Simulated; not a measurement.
Reactions of C₂H₄BClO₂, SMILES `CC(=O)OBCl`.

Isolated molecules relaxed with PBE0-D4/def2-TZVP; ΔE leaves out vibrations. CBS: MP2 limit from def2 TZ/QZ plus the TZ coupled-cluster correction, frozen cores. This one scheme is used for every species. DFT in def2-TZVPP. def2 core potentials past Kr. For Te outer-core shells are correlated without core-valence functions, which leaves a few kJ/mol of doubt a bond. Scalar relativity is left out up to krypton. One conformer a species, not always the lowest.

| reaction | CCSD(T)/CBS(def2) (kJ/mol) |
| --- | --- |
| `CC(=O)OBCl` + `C=N` → `C=NC(=O)OBCl` + CH₄ | 4 |
| `CC(=O)OBCl` + `CB[TeH]` → `ClB[TeH]` + `CBOC(C)=O` | ? |
| `CC(=O)OBCl` + H₂Te → `ClB[TeH]` + `CC(=O)O` | 39 |
| `CC(=O)OBCl` + `O[SiH2][SiH3]` → `[SiH3][SiH2]OBCl` + `CC(=O)O` | ? |
| `CC(=O)OBCl` + `N#C[Si](F)(F)F` → `CC(=O)OBF` + `N#C[Si](F)(F)Cl` | ? |
| `CC(=O)OBCl` + H₂ → `BCl` + `CC(=O)O` | 86 |
| `CC(=O)OBCl` + `CCO[SiH2]OC` → `CCOBCl` + `CO[SiH2]OC(C)=O` | -30 |
| `CC(=O)OBCl` + `C=[CH][ZnH]` → `Cl[BH][ZnH]` + `C=COC(C)=O` | 178 |
| `CC(=O)OBCl` + `FB[SiH3]` → `BOC(C)=O` + `FB[SiH2]Cl` | 1 |
| `CC(=O)OBCl` + CH₄ → `CBOC(C)=O` + HCl | 87 |

Question: Fill in the missing values. (Estimate.)

Answer: The calculation gave: `CC(=O)OBCl` + `CB[TeH]` → `ClB[TeH]` + `CBOC(C)=O`: +6.4 kJ/mol; `CC(=O)OBCl` + `O[SiH2][SiH3]` → `[SiH3][SiH2]OBCl` + `CC(=O)O`: -38.5 kJ/mol; `CC(=O)OBCl` + `N#C[Si](F)(F)F` → `CC(=O)OBF` + `N#C[Si](F)(F)Cl`: -3.0 kJ/mol.

Largest T1 diagnostic: 0.016, for `C=NC(=O)OBCl`.

Wall-clock times of runs on species here (2 to 16 atoms): PBE0-D4/def2-TZVPP single point (26 runs), 0.05 to 4.1 s each on 2 to 4 threads, plus one NVIDIA H100 GPU for 2 of the runs; PBE0-D4/def2-TZVP vibrational analysis (24 runs), 0.15 s to 3.3 min each on 2 to 4 threads, plus one NVIDIA H100 GPU for one of the runs. They ran on various AMD EPYC, Arm Neoverse and Intel Xeon processors (where recorded). Some hosts and some GPUs were shared with other jobs. The program was a development build.
